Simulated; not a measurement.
A set of 12 reactions (ligand exchange), with CCSD(T)/CBS values in kJ/mol:

```json
{"reaction": "`[OH][GeH2][CH2][SiH](O)F` + NH₃ → `[NH2][GeH2][OH]` + `C[SiH](O)F`", "ΔE": "12.6"}
{"reaction": "`Cl[SiH2]I` + `S[SiH2]Cl` → `Cl[SiH2]S[SiH2]Cl` + HI", "ΔE": "17.6"}
{"reaction": "`FC[SiH2]CS` + `O[SiH3]` → `FC[SiH2]O[SiH3]` + CH₃SH", "ΔE": "-111.2"}
{"reaction": "`O=CO[SiH3]` + `[OH][In]([SH])[Br]` → `[SiH3][O][In]([SH])[Br]` + `O=CO`", "ΔE": "-22.9"}
{"reaction": "`CO[SiH2][BH][AlH2]` + `CC(=O)O` → `CO[SiH2]OC(C)=O` + `[BH2][AlH2]`", "ΔE": "-108.9"}
{"reaction": "`B[Te][SiH2]N` + `B[SiH2]O` → `BO[SiH2]B` + `N[SiH2][TeH]`", "ΔE": "-66.3"}
{"reaction": "`N[SiH2][SnH3]` + `N[SiH](O)F` → `N[SiH](F)[O][SnH3]` + `N[SiH3]`", "ΔE": "-18.8"}
{"reaction": "`NC[SiH](O)O` + HBr → `NC[SiH](O)Br` + H₂O", "ΔE": "0.7"}
{"reaction": "`[NH2][Ga]([F])[GeH3]` + NH₃ → `[NH2][Ga]([NH2])[F]` + GeH₄", "ΔE": "13.9"}
{"reaction": "`N[SiH](N)[SiH3]` + `OP[SiH3]` → `OP([SiH3])[SiH3]` + `N[SiH2]N`", "ΔE": "-27.0"}
{"reaction": "`[OH][Al]([OH])[SeH]` + PH₃ → `P[SeH]` + `[OH][AlH][OH]`", "ΔE": "99.9"}
{"reaction": "`[OH][Al]([OH])[SeH]` + H₂S → `[OH][Al]([OH])[SH]` + H₂Se", "ΔE": "6.6"}
```

Isolated molecules relaxed with PBE0-D4/def2-TZVP; ΔE leaves out vibrations. CCSD(T)/CBS adds triple-zeta CCSD(T) − MP2 to the extrapolated MP2 energy (def2 sets, frozen cores). This one scheme is used for every species. Functionals use def2-TZVPP. B3LYP here is the variant with VWN-RPA as its local correlation; programs differ in this. def2 core potentials past Kr. For Br, Ga, Ge, I, In, Se, Sn, Te outer-core shells are correlated without core-valence functions, which leaves a few kJ/mol of doubt a bond. Scalar relativity is left out up to krypton. Each species was taken in one conformer, which may not be the lowest.

(1) Give the mean, mean absolute and largest difference (level minus CCSD(T)/CBS, kJ/mol) for: PBE-D4, r2SCAN-D4, PBE0-D4, B3LYP-D4, B2PLYP, PBE, r2SCAN, PBE0, HF/def2-TZVPP, CCSD/def2-TZVPP, HF/def2-QZVPP, SCS-MP2/def2-QZVPP, HF/CBS(def2), MP2/CBS(def2). (An estimate is asked.)

The largest T1 diagnostic in the set is 0.016, for `O=CO` (customary mark 0.02).

CCSD(T)/CBS is a level of theory with its own doubt, and the functionals carry their triple-zeta basis error, so these figures describe this set and don't rank the functionals.

## Answers

(1) The calculation gave: 
```
             level   mean  mean absolute  largest
            PBE-D4    6.1            9.4     27.9
         r2SCAN-D4    1.6            2.8      9.8
           PBE0-D4    4.0            5.9     18.3
          B3LYP-D4   -1.0            4.0     -9.2
            B2PLYP   -1.4            3.6     -8.6
               PBE    6.4            9.6     29.2
            r2SCAN    1.7            2.9     10.4
              PBE0    4.3            6.3     19.5
     HF/def2-TZVPP   -9.1           13.6    -29.3
   CCSD/def2-TZVPP   -0.9            3.6      9.5
     HF/def2-QZVPP  -10.1           14.6    -31.0
SCS-MP2/def2-QZVPP   -3.8            4.5    -10.4
      HF/CBS(def2)  -10.2           14.7    -31.2
     MP2/CBS(def2)   -1.1            2.6     -6.9
```

Wall-clock times of runs on species here (2 to 15 atoms): PBE-D4/def2-TZVPP single point (46 runs), 0.2 to 5.5 s each on 2 to 4 threads, plus one NVIDIA H100 GPU for 2 of the runs; B3LYP-D4/def2-TZVPP single point (46 runs), 0.25 to 12 s each on 2 to 4 threads, plus one NVIDIA H100 GPU for 2 of the runs; r2SCAN-D4/def2-TZVPP single point (46 runs), 0.45 to 10 s each on 2 to 4 threads, plus one NVIDIA H100 GPU for 2 of the runs; CCSD(T)/def2-QZVPP single point (17 runs), 1.4 s to 8 min each on 2 to 4 threads, plus one NVIDIA H100 GPU for 4 of the runs; MP2/def2-QZVPP single point (29 runs), 3.1 to 30 s each on 2 to 4 threads, plus one NVIDIA H100 GPU for 6 of the runs; PBE0-D4/def2-TZVP vibrational analysis (33 runs), 0.8 s to 3.2 min each on 2 to 4 threads. They ran on various AMD EPYC, Arm Neoverse and Intel Xeon processors (where recorded). Some hosts and some GPUs were shared with other jobs. The program was a development build.
